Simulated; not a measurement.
The numbers below are computed, except where a source is named.
Th I, configuration [Rn] 6d3 7s1 (not the ground configuration). Level of theory: Dirac Kohn-Sham, PBE, spin-unpolarised, spherical densities, point nucleus; open shells fill j = l - 1/2 first (a radial shooting solver on a logarithmic mesh with Libxc functionals).

X-ray form factor f0, the Fourier transform of the density (f0(0) = 90):

| sin(theta)/lambda (1/angstrom) | f0 (electrons) |
|---|---|
| 0.05 | 88.191 |
| 0.1 | 84.071 |
| 0.15 | 79.434 |
| 0.2 | 74.956 |
| 0.25 | 70.774 |
| 0.3 | 66.919 |
| 0.4 | 60.138 |
| 0.5 | 54.323 |
| 0.6 | 49.210 |
| 0.8 | 40.784 |
| 1 | 34.402 |
| 1.25 | 28.275 |
| 1.5 | 23.464 |
| 2 | 17.170 |

Cost: the calculation behind this took 0.22 s (wall time) on one thread (processor not recorded).
